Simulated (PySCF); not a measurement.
PySCF input (M06-2X/def2-TZVPD):

```python
from pyscf import gto, scf, dft

mol = gto.M(
    atom='''
    Se   -0.00497822   -0.00918719    0.17570820
    Cl    1.57845378    1.84451912   -0.03516462
    Cl   -1.56849733   -1.82614473   -0.31625177
    ''',
    basis='def2-tzvpd',
    charge=-1,
    spin=1,
    verbose=4,
)

mf = dft.UKS(mol, xc='m062x').density_fit(auxbasis='def2-universal-jkfit')
mf.grids.level = 4
mf.conv_tol = 1e-9
mf.max_cycle = 100
mf.max_memory = 1500
mf.kernel()
if not mf.converged:
    mf = mf.newton()
    mf.kernel(mf.make_rdm1())
for _ in range(2):
    mo, _, stable, _ = mf.stability(return_status=True)
    if stable:
        break
    mf.kernel(mf.make_rdm1(mo, mf.mo_occ))
mf.analyze()
```

Output:

```
PySCF version 2.14.0

[INPUT] verbose = 4
[INPUT] num. atoms = 3
[INPUT] num. electrons = 69
[INPUT] charge = -1
[INPUT] spin (= nelec alpha-beta = 2S) = 1
[INPUT] symmetry False subgroup None
[INPUT] Mole.unit = angstrom
[INPUT] Symbol           X                Y                Z      unit          X                Y                Z       unit  Magmom
[INPUT]  1 Se    -0.004978220000  -0.009187190000   0.175708200000 AA   -0.009407472388  -0.017361272954   0.332040375840 Bohr   0.0
[INPUT]  2 Cl     1.578453780000   1.844519120000  -0.035164620000 AA    2.982845344484   3.485635968324  -0.066451501074 Bohr   0.0
[INPUT]  3 Cl    -1.568497330000  -1.826144730000  -0.316251770000 AA   -2.964030380812  -3.450913403518  -0.597629231709 Bohr   0.0

nuclear repulsion = 281.565413679411
number of shells = 51
number of NR pGTOs = 256
number of NR cGTOs = 149
basis = def2-tzvpd
ecp = {}

******** <class 'pyscf.df.df_jk.DFUKS'> ********
method = DFUKS
initial guess = minao
damping factor = 0
level_shift factor = 0
DIIS = <class 'pyscf.scf.diis.CDIIS'>
diis_start_cycle = 1
diis_space = 8
diis_damp = 0
SCF conv_tol = 1e-09
SCF conv_tol_grad = None
SCF max_cycles = 100
direct_scf = False
number electrons alpha = 35  beta = 34
XC library pyscf.dft.libxc version 7.1.2
    S. Lehtola, C. Steigemann, M. J. T. Oliveira, and M. A. L. Marques,  SoftwareX 7, 1–5 (2018)
XC functionals = m062x
    Y. Zhao and D. G. Truhlar,  Theor. Chem. Acc. 120, 215 (2008)
    Y. Zhao and D. G. Truhlar,  Theor. Chem. Acc. 120, 215 (2008)
radial grids:
    Treutler-Ahlrichs [JCP 102, 346 (1995); DOI:10.1063/1.469408] (M4) radial grids

becke partition: Becke, JCP 88, 2547 (1988); DOI:10.1063/1.454033
pruning grids: <function nwchem_prune>
grids dens level: 4
symmetrized grids: False
atomic radii adjust function: <function treutler_atomic_radii_adjust>
small_rho_cutoff = 0
Set gradient conv threshold to 3.16228e-05
tot grids = 87568
******** <class 'pyscf.df.df.DF'> ********
auxbasis = def2-universal-jkfit
init E= -3320.88821891802
  alpha nocc = 35  HOMO = -0.251272058214267  LUMO = -0.108685049517437
  beta  nocc = 34  HOMO = -0.256594813322419  LUMO = -0.25127205821427

WARN: HOMO -0.251272058214267 >= LUMO -0.25127205821427

cycle= 1 E= -3322.02850289823  delta_E= -1.14  |g|= 0.271  |ddm|=  1.2
[...]
  beta  nocc = 34  HOMO = -0.11182839734807  LUMO = 0.0556367527321875
  HOMO = -0.111828397348  LUMO = 0.0556367527322  gap/eV = 4.55696
Extra cycle  E= -3322.06886124582  delta_E= -4.5e-11  |g|= 9.03e-06  |ddm|= 1.87e-05
converged SCF energy = -3322.06886124582  <S^2> = 0.75643897  2S+1 = 2.0064286
uhf_internal: lowest eigs of H = [0.00987814 0.16509185 0.18400439]
<class 'pyscf.df.df_jk.DFUKS'> wavefunction is stable in the internal stability analysis
**** SCF Summaries ****
Total Energy =                       -3322.068861245816151
Nuclear Repulsion Energy =             281.565413679411449
One-electron Energy =                -5190.106375068737179
Two-electron Energy =                 1586.472100143509579
Two-electron Coulomb Energy =         1730.391117177417527
DFT Exchange-Correlation Energy =     -143.919017033907949
HOMO-LUMO gap [eV] =                     4.556958843731121
**** MO energy ****
                             alpha | beta                alpha | beta
MO #1   energy= -456.202601839413  | -456.199729079915  occ= 1 | 1
MO #2   energy= -102.437522154622  | -102.436690589198  occ= 1 | 1
MO #3   energy= -102.437516862772  | -102.436685411341  occ= 1 | 1
MO #4   energy= -58.766250559107   | -58.7648764053265  occ= 1 | 1
MO #5   energy= -52.8235470112378  | -52.8217590527877  occ= 1 | 1
MO #6   energy= -52.8225891575529  | -52.8177410337064  occ= 1 | 1
MO #7   energy= -52.8179976224969  | -52.817337564043   occ= 1 | 1
MO #8   energy= -9.59931306196872  | -9.59903280919405  occ= 1 | 1
MO #9   energy= -9.5993074495536   | -9.59902766471019  occ= 1 | 1
MO #10  energy= -8.00069086330925  | -7.99733354133295  occ= 1 | 1
MO #11  energy= -7.3199184917795   | -7.31933882727545  occ= 1 | 1
MO #12  energy= -7.31991304485733  | -7.31933516398838  occ= 1 | 1
MO #13  energy= -7.31794815722739  | -7.31646664487647  occ= 1 | 1
MO #14  energy= -7.31794358920162  | -7.31646032651524  occ= 1 | 1
MO #15  energy= -7.3167307875055   | -7.3161115874079   occ= 1 | 1
MO #16  energy= -7.31672439119167  | -7.31610604687368  occ= 1 | 1
MO #17  energy= -5.94060051150027  | -5.93974376455463  occ= 1 | 1
MO #18  energy= -5.94024447052678  | -5.92872072089758  occ= 1 | 1
MO #19  energy= -5.92372557626239  | -5.92288799487338  occ= 1 | 1
MO #20  energy= -2.21437169275155  | -2.2109681816896   occ= 1 | 1
MO #21  energy= -2.21324264347607  | -2.20979193395031  occ= 1 | 1
MO #22  energy= -2.20097048168245  | -2.20082106078209  occ= 1 | 1
MO #23  energy= -2.19780735983424  | -2.19348648099895  occ= 1 | 1
MO #24  energy= -2.1947101431842   | -2.19270019936083  occ= 1 | 1
MO #25  energy= -0.717947483591515 | -0.707683135054699 occ= 1 | 1
MO #26  energy= -0.700694577354419 | -0.696516245886906 occ= 1 | 1
MO #27  energy= -0.573166370443481 | -0.525191755088418 occ= 1 | 1
MO #28  energy= -0.28522965624483  | -0.274720258831973 occ= 1 | 1
MO #29  energy= -0.234229847131099 | -0.21407235920348  occ= 1 | 1
MO #30  energy= -0.218331104463955 | -0.2016148552289   occ= 1 | 1
MO #31  energy= -0.201142154651681 | -0.195800155498439 occ= 1 | 1
MO #32  energy= -0.197015345376551 | -0.190143279830855 occ= 1 | 1
MO #33  energy= -0.167781451128455 | -0.160837994734717 occ= 1 | 1
MO #34  energy= -0.139556044171696 | -0.11182839734807  occ= 1 | 1
MO #35  energy= -0.122875267467764 | 0.0556367527321875 occ= 1 | 0
MO #36  energy= 0.116151147070078  | 0.121488242041058  occ= 0 | 0
MO #37  energy= 0.138739935574745  | 0.1394375339404    occ= 0 | 0
MO #38  energy= 0.153895515993566  | 0.152682080390235  occ= 0 | 0
MO #39  energy= 0.155649156969227  | 0.157696047555729  occ= 0 | 0
MO #40  energy= 0.157738938556215  | 0.165088649943757  occ= 0 | 0
MO #41  energy= 0.175897114791388  | 0.176716696038722  occ= 0 | 0
MO #42  energy= 0.176968985046842  | 0.176991785596132  occ= 0 | 0
MO #43  energy= 0.199029821392901  | 0.186974457124991  occ= 0 | 0
MO #44  energy= 0.203293607559584  | 0.202310084212983  occ= 0 | 0
MO #45  energy= 0.207795129410624  | 0.207161534586511  occ= 0 | 0
MO #46  energy= 0.211977792252737  | 0.211648407767534  occ= 0 | 0
MO #47  energy= 0.269282730373358  | 0.258615336727283  occ= 0 | 0
MO #48  energy= 0.269369737194894  | 0.262779706884463  occ= 0 | 0
MO #49  energy= 0.331442824760913  | 0.329230711292516  occ= 0 | 0
MO #50  energy= 0.33200576060733   | 0.332178454548389  occ= 0 | 0
MO #51  energy= 0.343415899128825  | 0.342278033818614  occ= 0 | 0
MO #52  energy= 0.347031876409662  | 0.345651763270721  occ= 0 | 0
MO #53  energy= 0.372368951659113  | 0.371767203404275  occ= 0 | 0
MO #54  energy= 0.372783500763293  | 0.372939354126095  occ= 0 | 0
MO #55  energy= 0.404779548498445  | 0.398444877957958  occ= 0 | 0
MO #56  energy= 0.420409676075987  | 0.418193190157743  occ= 0 | 0
MO #57  energy= 0.420665268088341  | 0.418839354865623  occ= 0 | 0
MO #58  energy= 0.428756940797483  | 0.427354346800608  occ= 0 | 0
MO #59  energy= 0.442536537566869  | 0.438468132848237  occ= 0 | 0
MO #60  energy= 0.445407276881538  | 0.445021345352572  occ= 0 | 0
MO #61  energy= 0.445696962055876  | 0.446236180178124  occ= 0 | 0
MO #62  energy= 0.453411336704927  | 0.453243405307491  occ= 0 | 0
MO #63  energy= 0.499388728292232  | 0.486575359452023  occ= 0 | 0
MO #64  energy= 0.508495414574875  | 0.505252850962492  occ= 0 | 0
MO #65  energy= 0.557988630302141  | 0.554440524763662  occ= 0 | 0
MO #66  energy= 0.56529057774096   | 0.578072432082311  occ= 0 | 0
MO #67  energy= 0.566440500613202  | 0.580588653221666  occ= 0 | 0
MO #68  energy= 0.587612719805306  | 0.594146211124414  occ= 0 | 0
MO #69  energy= 0.603630746604825  | 0.604433954584856  occ= 0 | 0
MO #70  energy= 0.603970123088118  | 0.609335736405874  occ= 0 | 0
MO #71  energy= 0.609456980760753  | 0.620173308925388  occ= 0 | 0
MO #72  energy= 0.707420608513521  | 0.707288361481737  occ= 0 | 0
MO #73  energy= 0.730377726165412  | 0.732127225251457  occ= 0 | 0
MO #74  energy= 0.803314567347495  | 0.803421742125824  occ= 0 | 0
MO #75  energy= 0.813035455082037  | 0.813885715574653  occ= 0 | 0
MO #76  energy= 0.836444531359489  | 0.83867350242505   occ= 0 | 0
MO #77  energy= 0.843252009504359  | 0.84515051031807   occ= 0 | 0
MO #78  energy= 0.846032262415915  | 0.846470262196881  occ= 0 | 0
MO #79  energy= 0.849079979252655  | 0.850132202730202  occ= 0 | 0
MO #80  energy= 0.857764905578327  | 0.858009422668011  occ= 0 | 0
MO #81  energy= 0.858184749024582  | 0.859268786826296  occ= 0 | 0
MO #82  energy= 0.862706680611055  | 0.864029974463384  occ= 0 | 0
MO #83  energy= 0.877091572849443  | 0.881092440973305  occ= 0 | 0
MO #84  energy= 0.895923222764302  | 0.899025888147262  occ= 0 | 0
MO #85  energy= 0.906662413134162  | 0.907655965706908  occ= 0 | 0
MO #86  energy= 0.909184029286098  | 0.91181902501288   occ= 0 | 0
MO #87  energy= 0.985849673629719  | 0.985986058475429  occ= 0 | 0
MO #88  energy= 1.0800995767751    | 1.08921083688532   occ= 0 | 0
MO #89  energy= 1.25203606849379   | 1.25353059549672   occ= 0 | 0
MO #90  energy= 1.39139088710361   | 1.40771552347046   occ= 0 | 0
MO #91  energy= 1.46334588349879   | 1.47177908345925   occ= 0 | 0
MO #92  energy= 1.46611867862598   | 1.47900736909298   occ= 0 | 0
MO #93  energy= 1.49135912010789   | 1.51054613226826   occ= 0 | 0
MO #94  energy= 1.4998197726702    | 1.52231851835116   occ= 0 | 0
MO #95  energy= 1.5090154326715    | 1.52585115775855   occ= 0 | 0
MO #96  energy= 1.51448993342549   | 1.54277299964576   occ= 0 | 0
MO #97  energy= 1.51950278597473   | 1.54487468368117   occ= 0 | 0
MO #98  energy= 1.53694667934803   | 1.55400219946455   occ= 0 | 0
MO #99  energy= 1.538170383274     | 1.5643564240973    occ= 0 | 0
MO #100 energy= 1.55726286987409   | 1.56815402056206   occ= 0 | 0
MO #101 energy= 1.66569298564036   | 1.70055950664548   occ= 0 | 0
MO #102 energy= 1.69013454002802   | 1.70299174034335   occ= 0 | 0
MO #103 energy= 1.70315502427415   | 1.70723203872101   occ= 0 | 0
MO #104 energy= 1.73649854869997   | 1.74685124300307   occ= 0 | 0
[...]
```
